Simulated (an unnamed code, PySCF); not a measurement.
Reaction R1 → P1 + P2, each structure at its B3LYP-D3(BJ)/def2-SVP stationary point, reached from a drawn start (curvature not checked).
R1: C8H10 (SMILES CCc1ccccc1), charge 0, multiplicity 1.
P1: C8H9 (SMILES C[CH]c1ccccc1), charge 0, multiplicity 2.
P2: H atom, charge 0, multiplicity 2.

```tsv
level	reaction energy (kJ/mol)	cost
HF/cc-pVDZ	259.4	-
HF/cc-pVTZ	260.7	-
HF/cc-pVQZ	260.8	-
SVWN5/def2-TZVPP	412.4	×0.8
PBE/def2-TZVPP	371.4	×1
BLYP/def2-TZVPP	370.3	×1
r2SCAN/def2-TZVPP	368.4	×2
B3LYP/def2-TZVPP	380.5	×2
PBE0/def2-TZVPP	376.1	×2
M06-2X/def2-TZVPP	395.4	-
wB97X-V/def2-TZVPP	394.0	×3
wB97M-V/def2-TZVPP	396.7	×3
MP2/cc-pVDZ	480.5	-
MP2/cc-pVTZ	497.8	×0.9
MP2/cc-pVQZ	502.4	×3
MP2/CBS(cc-pVTZ, cc-pVQZ)	505.7	×4
SCS-MP2/cc-pVDZ	478.5	-
SCS-MP2/cc-pVTZ	498.3	-
SCS-MP2/cc-pVQZ	503.9	-
CCSD/cc-pVDZ	386.8	-
CCSD(T)/cc-pVDZ	392.5	×20
MP2/CBS(cc-pVTZ, cc-pVQZ) + ΔCCSD(T)/cc-pVDZ	417.7	×20
```

P less R. No zero-point or thermal terms; singlets are restricted closed shells; open shells are unrestricted. One arrangement of each flexible species, with no search for the lowest.

Cores are frozen in the correlated methods. CBS: X⁻³ extrapolation of the correlation energy, Hartree–Fock from the larger set.

Doubts at one or more of the structures used: a spin-contaminated determinant (HF/cc-pVDZ, HF/cc-pVTZ, HF/cc-pVQZ, MP2/cc-pVDZ, MP2/cc-pVTZ, MP2/cc-pVQZ, MP2/CBS(cc-pVTZ, cc-pVQZ), SCS-MP2/cc-pVDZ, SCS-MP2/cc-pVTZ, SCS-MP2/cc-pVQZ, CCSD/cc-pVDZ, CCSD(T)/cc-pVDZ, MP2/CBS(cc-pVTZ, cc-pVQZ) + ΔCCSD(T)/cc-pVDZ).

Codes used: the unnamed code with Gaussian orbitals; PySCF for M06-2X. No computed number here is a measurement.

Costs are rough ratios of core time to PBE/def2-TZVPP (about 40 s over the structures, on one shared machine); a dash marks a level with no comparable run of its own.
